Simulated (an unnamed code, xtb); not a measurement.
**C3H9NO2Si: 8 structures ranked**

8 gas-phase structures of C3H9NO2Si, from a drawn sample of its isomers (lower ones may exist). Each was relaxed with GFN2-xTB; where two conformers were screened, the lower at r2SCAN-D4/def2-SVP is listed:

A. `C=CO[Si@H](O)NC`, a singlet
B. `CN[SiH]1OCCO1`, a singlet
C. `N[SiH]1OCCCO1`, a singlet
D. `C=CCO[Si@H](N)O`, a singlet
E. `CO[SiH2]NC(C)=O`, a singlet
F. `N[Si](O)(O)C1CC1`, a singlet
G. `CC(=O)O[Si@H](C)N`, a singlet
H. `O[SiH](O)NC1CC1`, a singlet

**Question.** Estimate their order in r2SCAN-D4/def2-SVP energy at these geometries, lowest first.

**Answer.** Calculated order at r2SCAN-D4/def2-SVP: F (0.0), G (1.7), C (4.5), B (16.7), D (17.9), H (18.4), A (20.0), E (21.3) kcal/mol. Less than 1 kcal/mol parts D and H, so the order within that pair means little.

Energies above the lowest of each column, in kcal/mol; the last columns are at B3LYP/def2-SVP geometries and were run for some of them only (a dash: not run or not comparable):

| structure | GFN2-xTB | HF/STO-3G | r2SCAN-D4/def2-SVP | B3LYP/def2-SVP | CCSD(T)/def2-SVP + ΔMP2/def2-TZVPP |
| --- | --- | --- | --- | --- | --- |
| F | 25.2 | 33.4 | 0.0 | 3.0 | 0.0 |
| G | 25.7 | 12.5 | 1.7 | 0.0 | 12.6 |
| C | 0.0 | 0.7 | 4.5 | 3.9 | 8.8 |
| B | 4.8 | 0.0 | 16.7 | 14.0 | – |
| D | 26.3 | 51.3 | 17.9 | 14.7 | – |
| H | 13.4 | 49.5 | 18.4 | 16.6 | – |
| A | 20.9 | 47.0 | 20.0 | – | – |
| E | 18.4 | 34.4 | 21.3 | – | – |

CCSD(T)/def2-SVP + ΔMP2/def2-TZVPP puts F lowest of those it was run on; GFN2-xTB picks C, HF/STO-3G picks B, B3LYP/def2-SVP picks G. CCSD(T)/def2-SVP + ΔMP2/def2-TZVPP orders those it was run on as F (0.0), C (8.8), G (12.6) kcal/mol. Flexible structures stand in one conformer each, not always the lowest. Frequencies (GFN2-xTB) were run for C, F, G alone. The ΔMP2 step shifts differences by up to 11.7 kcal/mol, which makes them less sure. ΔMP2 is the change of the MP2 energy from the smaller to the larger basis.

Over these structures GFN2-xTB departs from r2SCAN-D4/def2-SVP by 11.2 kcal/mol on average once a common shift is removed. The r2SCAN-D4/def2-SVP energy: about 2.4 s on a shared host (unnamed code).

Hardware used for the timed runs behind this: 4 threads of Arm Neoverse V1. The machines were shared with other jobs. The unnamed code was a development build.
